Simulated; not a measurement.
Gas-phase reaction R1 + R2 → P1, each structure at its B3LYP-D3(BJ)/def2-TZVP stationary point, reached from a drawn start (curvature not checked).
P1, C2H4O (SMILES C#C.O) (charge 0, multiplicity 1):
```xyz
7

O      0.607     0.047    -1.973
H      0.306     0.821    -2.461
H      0.322    -0.713    -2.491
H      0.172     0.000     0.135
C     -0.134    -0.025     1.160
C     -0.483    -0.053     2.306
H     -0.789    -0.078     3.323
```
R1: C2H2 (SMILES C#C), charge 0, multiplicity 1.
R2, H2O (SMILES O) (charge 0, multiplicity 1):
```xyz
3

O      0.000     0.000     0.390
H      0.000     0.765    -0.195
H      0.000    -0.765    -0.195
```

P less R. No zero-point or thermal terms. One arrangement of each flexible species, with no search for the lowest. No counterpoise correction.

Correlated levels freeze the cores. CBS(a, b) extrapolates the correlation energy as X⁻³ and adds the Hartree–Fock energy of set b.

Run with an electronic-structure code. Each number belongs to the level named beside it.

Q: What is the computed reaction energy (MP2/CBS(aug-cc-pVTZ, aug-cc-pVQZ) + ΔCCSD(T)/aug-cc-pVTZ)?

A: -2.9 kcal/mol

Q: What is the computed reaction energy (revPBE/def2-TZVPPD)?

A: -1.5 kcal/mol

Q: Predict the reaction energy from HF/aug-cc-pVTZ.

A: -1.9 kcal/mol
